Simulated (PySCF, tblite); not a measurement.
Isomers of C7H13PS. Level: GFN2-xTB in tblite, geometry and Hessian alike; calculated harmonic values, unscaled, isolated species. This tight-binding method is rough: wavenumbers can miss measured ones by several per cent, in bad cases by 10 to 20. Modes of hydrogen on phosphorus can be 10 to 20 % off. One conformer each.

Electronic energies: PBE0/pcSseg-1 single points on the GFN2-xTB geometries (PySCF, gas phase).

```json
{"SMILES": "C1CP(C2CC2)CCS1", "electronic energy, lowest = 0 (kcal/mol)": "45.9"}
{"SMILES": "C=CC[P@](C)(=S)C(=C)C", "electronic energy, lowest = 0 (kcal/mol)": "38.7"}
{"SMILES": "C=CP1(=S)CCCCC1", "electronic energy, lowest = 0 (kcal/mol)": "18.3"}
{"SMILES": "CSCP1C=C1C(C)C", "electronic energy, lowest = 0 (kcal/mol)": "74.9"}
{"SMILES": "CCC1=CC[P@@](C)(=S)C1", "electronic energy, lowest = 0 (kcal/mol)": "13.0"}
{"SMILES": "CCC1=C(C(C)C)[P@@H]1=S", "electronic energy, lowest = 0 (kcal/mol)": "56.3"}
{"SMILES": "C=C(C)P1CCSCC1", "electronic energy, lowest = 0 (kcal/mol)": "43.7"}
{"SMILES": "S=[P@]12CCC[C@H]1CCC2", "electronic energy, lowest = 0 (kcal/mol)": "0.0"}
```

Task: How do GFN2-xTB zero-point energies change the relative energies?

Result: 
```json
{"SMILES": "S=[P@]12CCC[C@H]1CCC2", "ZPE (kcal/mol)": "117.2", "of it from modes above 1550 cm⁻¹": "55.2", "electronic (kcal/mol)": "0.0", "with ZPE, lowest = 0 (kcal/mol)": "0.0", "lowest mode (cm⁻¹)": "82", "rings": "2"}
{"SMILES": "CCC1=CC[P@@](C)(=S)C1", "ZPE (kcal/mol)": "113.5", "of it from modes above 1550 cm⁻¹": "58.1", "electronic (kcal/mol)": "13.0", "with ZPE, lowest = 0 (kcal/mol)": "9.4", "lowest mode (cm⁻¹)": "50", "rings": "1"}
{"SMILES": "C=CP1(=S)CCCCC1", "ZPE (kcal/mol)": "114.9", "of it from modes above 1550 cm⁻¹": "57.8", "electronic (kcal/mol)": "18.3", "with ZPE, lowest = 0 (kcal/mol)": "15.9", "lowest mode (cm⁻¹)": "63", "rings": "1"}
{"SMILES": "C=CC[P@](C)(=S)C(=C)C", "ZPE (kcal/mol)": "111.1", "of it from modes above 1550 cm⁻¹": "61.2", "electronic (kcal/mol)": "38.7", "with ZPE, lowest = 0 (kcal/mol)": "32.6", "lowest mode (cm⁻¹)": "39", "rings": "0"}
{"SMILES": "C=C(C)P1CCSCC1", "ZPE (kcal/mol)": "113.6", "of it from modes above 1550 cm⁻¹": "58.0", "electronic (kcal/mol)": "43.7", "with ZPE, lowest = 0 (kcal/mol)": "40.1", "lowest mode (cm⁻¹)": "49", "rings": "1"}
{"SMILES": "C1CP(C2CC2)CCS1", "ZPE (kcal/mol)": "114.5", "of it from modes above 1550 cm⁻¹": "55.7", "electronic (kcal/mol)": "45.9", "with ZPE, lowest = 0 (kcal/mol)": "43.2", "lowest mode (cm⁻¹)": "40", "rings": "2"}
{"SMILES": "CCC1=C(C(C)C)[P@@H]1=S", "ZPE (kcal/mol)": "112.8", "of it from modes above 1550 cm⁻¹": "57.3", "electronic (kcal/mol)": "56.3", "with ZPE, lowest = 0 (kcal/mol)": "51.8", "lowest mode (cm⁻¹)": "15", "rings": "1"}
{"SMILES": "CSCP1C=C1C(C)C", "ZPE (kcal/mol)": "111.9", "of it from modes above 1550 cm⁻¹": "58.7", "electronic (kcal/mol)": "74.9", "with ZPE, lowest = 0 (kcal/mol)": "69.6", "lowest mode (cm⁻¹)": "21", "rings": "1"}
```

The zero-point energies span 6.1 kcal/mol, from `C=CC[P@](C)(=S)C(=C)C` to `S=[P@]12CCC[C@H]1CCC2`. The order is unchanged.

Task: And how do the electronic energies of GFN2-xTB itself compare?

Result: `S=[P@]12CCC[C@H]1CCC2` 0.0; `CCC1=CC[P@@](C)(=S)C1` 22.5; `C=CP1(=S)CCCCC1` 29.0; `C=CC[P@](C)(=S)C(=C)C` 55.6; `C=C(C)P1CCSCC1` 57.4; `C1CP(C2CC2)CCS1` 53.2; `CCC1=C(C(C)C)[P@@H]1=S` 67.0; `CSCP1C=C1C(C)C` 89.5 kcal/mol, lowest = 0. Against the energies above, taken from the same isomer `S=[P@]12CCC[C@H]1CCC2`, the largest difference is 16.9 kcal/mol.

Task: What do entropy and thermal enthalpy add at 298.15 K and 1 bar (rigid rotor, harmonic oscillator, one conformer each)?

Result: 
| SMILES | point group | symmetry number | S (cal/(mol K)) | H − H(0) (kcal/mol) | ZPE + H − H(0) − TS (kcal/mol) |
| --- | --- | --- | --- | --- | --- |
| S=[P@]12CCC[C@H]1CCC2 | C1 | 1 | 93.1 | 6.29 | 95.7 |
| CCC1=CC[P@@](C)(=S)C1 | C1 | 1 | 104.7 | 7.70 | 90.0 |
| C=CP1(=S)CCCCC1 | Cs | 1 | 99.7 | 7.15 | 92.3 |
| C=CC[P@](C)(=S)C(=C)C | C1 | 1 | 113.3 | 8.68 | 86.1 |
| C=C(C)P1CCSCC1 | C1 | 1 | 101.9 | 7.42 | 90.6 |
| C1CP(C2CC2)CCS1 | Cs | 1 | 99.7 | 6.98 | 91.8 |

Not tabulated: `CCC1=C(C(C)C)[P@@H]1=S` (lowest mode only 15 cm⁻¹); `CSCP1C=C1C(C)C` (lowest mode only 21 cm⁻¹).

Wall time of the runs with 22 atoms in the input, where recorded: PBE0/pcSseg-1 NMR shielding in PySCF (8 runs), 46 s to 3.2 min each. They ran on one thread of Arm Neoverse N1 or Arm Neoverse V1 (where recorded). Some hosts were shared, so the times are rough.
